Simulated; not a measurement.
# Which isomer of CH2F3In gives these data?

These gas-phase data were calculated for one isomer of CH2F3In at B3LYP-D3(BJ)/def2-SVP (harmonic, unscaled wavenumbers; equilibrium rotational constants with average atomic masses):

* rotational constants: 5.354, 1.417, 1.407 GHz
* all wavenumbers above 1500 cm⁻¹: 3057, 1805
* dipole moment: 1.61 D (PBE0/def2-TZVPD)

Candidates:

(1) `F[CH2][In]([F])[F]`, a singlet
(2) `[F][InH][CH](F)F`, a singlet

Question: Which candidate do the data belong to?

Answer: Candidate (2). The band at 1805 cm⁻¹ lies where the In–H stretch is expected; (1) has no mode between 1500 and 1900 cm⁻¹.

The same quantities for all candidates:

```tsv
	rotational constants (GHz)	wavenumbers above 1500 cm⁻¹	dipole (D)	E above the lowest, B3LYP-D3(BJ)/def2-SVP (kcal/mol)
(1)	4.769, 1.856, 1.347	3124, 3049	4.06	0.0
(2)	5.354, 1.417, 1.407	3057, 1805	1.61	22.1
```

Harmonic stretches to hydrogen usually lie a few per cent above observed fundamentals. Each candidate is one conformer. Atoms past krypton carry core potentials. Programs: an electronic-structure code.

Cost: 6 timed runs behind this (inputs of 7 atoms) took 6.6 to 65 s of wall time each (median 26 s), on one thread of AMD EPYC 9R45 (Zen 5). Launch command: `dft run input.yaml --threads 1 --pin off --max-ram 2610MiB --events-out events.jsonl --progress --plain --runs-dir runs`. The hosts were shared with other jobs. The program was a development build.
